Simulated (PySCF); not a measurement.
## Molecular orbitals of PaP

PBE at R = 2.325 Å; basis Pa ANO-RCC-VDZP, P ANO-RCC-VDZP; spin-free X2C with a Gaussian nucleus; PySCF 2.14. State: triplet, about 1.7 electrons in the 5f shell (Mulliken), real f orbitals that mix terms. Only the outer orbitals are listed, counted within each symmetry.

| spin | orbital | occ. | ε (eV) | on Pa (%) | main shells (%) |
| --- | --- | --- | --- | --- | --- |
| α | 19σ | 1 | -11.58 | 18 | 82 P s |
| α | 20σ | 1 | -4.89 | 47 | 49 P p, 23 Pa s, 11 Pa f |
| α | 11π | 1 | -4.86 | 45 | 54 P p, 30 Pa d, 15 Pa f |
| α | 11π | 1 | -4.86 | 45 | 54 P p, 30 Pa d, 15 Pa f |
| α | 21σ | 1 | -4.19 | 93 | 57 Pa s, 32 Pa d |
| α | 2φ | 1 | -3.92 | 100 | 100 Pa f |
| α | 22σ | 0 | -3.73 | 98 | 78 Pa f, 18 Pa d |
| α | 12π | 0 | -3.71 | 99 | 76 Pa f, 23 Pa d |
| α | 12π | 0 | -3.71 | 99 | 76 Pa f, 23 Pa d |
| β | 19σ | 1 | -11.59 | 17 | 83 P s |
| β | 11π | 1 | -4.77 | 39 | 60 P p, 30 Pa d, 8 Pa f |
| β | 11π | 1 | -4.77 | 39 | 60 P p, 30 Pa d, 8 Pa f |
| β | 20σ | 1 | -4.72 | 43 | 54 P p, 20 Pa s, 13 Pa d |
| β | 21σ | 0 | -3.37 | 96 | 55 Pa s, 32 Pa f |
| β | 22σ | 0 | -3.25 | 99 | 54 Pa f, 33 Pa d, 11 Pa s |
| β | 12π | 0 | -3.25 | 100 | 79 Pa f, 20 Pa d |

Task: Which are the highest filled and the lowest empty level, where do they sit, and how wide is the gap?

Result: Highest filled α 2φ at -3.92 eV (in %: 100 Pa f); lowest empty α 22σ at -3.73 eV (in %: 78 Pa f, 18 Pa d); the gap at PBE is 0.19 eV.

```json
{
 "bond order (Mayer)": "3.25",
 "⟨S²⟩": "2.058",
 "charge on Pa (Mulliken, basis-dependent)": "0.31",
 "charge on Pa (Löwdin, basis-dependent)": "-0.04",
 "dipole moment (positive dipole means Pa(−)P(+))": "-5.19 D",
 "polarisability along the bond": "165.4 bohr³",
 "polarisability across the bond": "107.9 bohr³"
}
```

Spin–orbit coupling is left out, which matters for elements this heavy, above all for dissociation energies. With d or f electrons several states lie close, and the lowest PBE0 determinant need not be the measured ground state.
